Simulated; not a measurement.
Molecule: CH7OSi2, charge 0, multiplicity 2. It need not be the lowest isomer of its formula. 
Coordinates optimised at B3LYP-D3(BJ)/def2-TZVP:
SMILES: O([SiH2][CH2])[SiH3]
```xyz
11

C     -2.5327     0.0873     0.0421
Si    -0.9303    -0.6622    -0.4363
O      0.2861     0.2577     0.1635
Si     1.8929     0.5048     0.3415
H     -3.4851    -0.3449    -0.2458
H     -2.6005     0.9935     0.6331
H     -0.8078    -0.7429    -1.9151
H     -0.8155    -2.0445     0.0970
H      2.5396     0.6522    -0.9837
H      2.5118    -0.6375     1.0545
H      2.0888     1.7420     1.1270
```
Charge 0, spin multiplicity 2.

Dipole moments at this geometry, in debye (magnitudes).

| level | program | dipole (D) |
|---|---|---|
| PBE/def2-TZVPD | unnamed code | 0.52 |
| r2SCAN/def2-TZVPD | unnamed code | 0.56 |
| B3LYP/def2-TZVPD | unnamed code | 0.51 |
| PBE0/def2-TZVPD | unnamed code | 0.54 |
| BHLYP/def2-TZVPD | unnamed code | 0.51 |
| r2SCANh/def2-TZVPD | unnamed code | 0.56 |
| r2SCAN0/def2-TZVPD | unnamed code | 0.55 |
| HSE06/def2-TZVPD | unnamed code | 0.54 |
| CAM-B3LYP/def2-TZVPD | unnamed code | 0.50 |
| LC-wPBE/def2-TZVPD | unnamed code | 0.55 |
| wB97M-V/def2-TZVPD | unnamed code | 0.55 |
| wB97X-V/def2-TZVPD | unnamed code | 0.54 |
| CCSD(T)/aug-cc-pV(D+d)Z | unnamed code | 0.51 |
